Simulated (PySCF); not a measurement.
## Computed structure and properties of Ra(MeCOO)2

System: Ra(MeCOO)2 (singlet); start: displaced along the imaginary mode (C2). Method: PySCF 2.14.0, RKS TPSS, Ra CRENBL with ECP78, O def2-SVP, C def2-SVP, H def2-SVP; non-relativistic Hamiltonian with scalar-relativistic core potentials where named; density fitting; no spin-orbit coupling.

Input of the relaxation:

```python
mol = gto.M(atom='''
Ra     0.00391    -0.00000     0.00000
O      0.78297     0.79321     2.45203
O     -0.80517    -0.80060     2.43935
C     -0.01562    -0.00488     3.05665
C      0.00052    -0.01495     4.58027
H     -0.86695    -0.59651     4.98059
H      0.96819    -0.48776     4.92405
H     -0.00749     1.04557     4.96505
O      0.78297    -0.79321    -2.45203
O     -0.80517     0.80060    -2.43935
C     -0.01562     0.00488    -3.05665
C      0.00052     0.01495    -4.58027
H     -0.86695     0.59651    -4.98059
H      0.96819     0.48776    -4.92405
H     -0.00749    -1.04557    -4.96505''',
    basis={'Ra': 'CRENBL', 'O': 'def2-SVP', 'C': 'def2-SVP', 'H': 'def2-SVP'},
    ecp={'Ra': 'CRENBL'},
    charge=0, spin=0)
mf = dft.RKS(mol, xc='TPSS')
mf.grids.atom_grid = (50, 194)
mf = mf.density_fit()  # fitting sets: Ra AutoAux, O def2-universal-JKFIT, C def2-universal-JKFIT, H def2-universal-JKFIT
mf.conv_tol = 1e-08; mf.max_cycle = 55
mf.kernel(dm0)  # dm0: converged density of the start geometry
# quasi-Newton relaxation in Cartesian coordinates to a largest gradient under 0.00045 Eh/bohr, steps kept in the point group
```

Run from Python with OMP_NUM_THREADS=4; the lines above give its settings. Where DIIS fails, smearing, a level shift and second-order steps follow.
It took 45 s on 4 threads of Intel(R) Xeon(R) Platinum 8488C (Sapphire Rapids), with other jobs on the host, from the converged density of the start.

Course of the relaxation:

```
step  energy above end (eV)  largest force component within the symmetry (eV/Å)
   0                 0.0531                                               0.755
   1                 0.0004                                               0.035
   2                 0.0003                                               0.033
   3                 0.0000                                               0.012
   4                 0.0000                                               0.007
```

Relaxed geometry (C2):

```xyz
15

Ra    0.0083    0.0000    0.0000
O     0.7854    0.7956    2.4516
O    -0.8027   -0.7983    2.4398
C    -0.0126   -0.0026    3.0566
C     0.0014   -0.0140    4.5801
H    -0.8494   -0.5862    4.9793
H     0.9435   -0.4771    4.9252
H    -0.0115    1.0197    4.9642
O     0.7854   -0.7956   -2.4516
O    -0.8027    0.7983   -2.4398
C    -0.0126    0.0026   -3.0566
C     0.0014    0.0140   -4.5801
H    -0.8494    0.5862   -4.9793
H     0.9435    0.4771   -4.9252
H    -0.0115   -1.0197   -4.9642
```

| contact | Å |
| --- | --- |
| Ra1–O2 (MeCOO) | 2.692 |
| Ra1–O9 (MeCOO) | 2.692 |

On the finer grid (75, 302):

The HOMO is -5.52 eV, the LUMO is -1.61 eV and the dipole about the centre of mass is 0.23 D. The set of Mulliken populations of Ra1 outside the core potential is s 2.15, p 6.17, d 0.49 and the D3(BJ) dispersion energy (not in the energies) is -0.366 eV.

| atom | Mulliken (e) | Löwdin (e) | spin (e) |
| --- | --- | --- | --- |
| Ra1 | 1.19 | 0.99 | 0.00 |
| O2 | -0.44 | -0.30 | 0.00 |
| O3 | -0.43 | -0.30 | 0.00 |
| C4 | 0.14 | 0.06 | 0.00 |
| C5 | 0.03 | -0.07 | 0.00 |
| H6 | 0.03 | 0.03 | 0.00 |
| H7 | 0.04 | 0.04 | 0.00 |
| H8 | 0.04 | 0.04 | 0.00 |
| O9 | -0.44 | -0.30 | 0.00 |
| O10 | -0.43 | -0.30 | 0.00 |
| C11 | 0.14 | 0.06 | 0.00 |
| C12 | 0.03 | -0.07 | 0.00 |
| H13 | 0.03 | 0.03 | 0.00 |
| H14 | 0.04 | 0.04 | 0.00 |
| H15 | 0.04 | 0.04 | 0.00 |

No frequency check is given for this geometry.

Taking off one MeCOO (charge -1, singlet; the rest: singlet) in vacuum, both parts rigid, costs 7.24 eV; the small basis without counterpoise inflates it. Most of it is the attraction of opposite charges; other ways to part are cheaper, and one spin state was tried for the rest.

Rigid scan of MeCOO along the line from its metal:

```json
{"distance to the donors' midpoint (Å)": "2.15", "energy (eV)": "0.561"}
{"distance to the donors' midpoint (Å)": "2.25", "energy (eV)": "0.224"}
{"distance to the donors' midpoint (Å)": "2.35", "energy (eV)": "0.051"}
{"distance to the donors' midpoint (Å)": "2.45", "energy (eV)": "0.000"}
{"distance to the donors' midpoint (Å)": "2.55", "energy (eV)": "0.033"}
{"distance to the donors' midpoint (Å)": "2.65", "energy (eV)": "0.127"}
{"distance to the donors' midpoint (Å)": "2.85", "energy (eV)": "0.416"}
{"distance to the donors' midpoint (Å)": "3.15", "energy (eV)": "0.951"}
{"distance to the donors' midpoint (Å)": "3.55", "energy (eV)": "1.654"}
{"distance to the donors' midpoint (Å)": "4.05", "energy (eV)": "2.390"}
```

One start shape was tried, so this needn't be the lowest isomer.
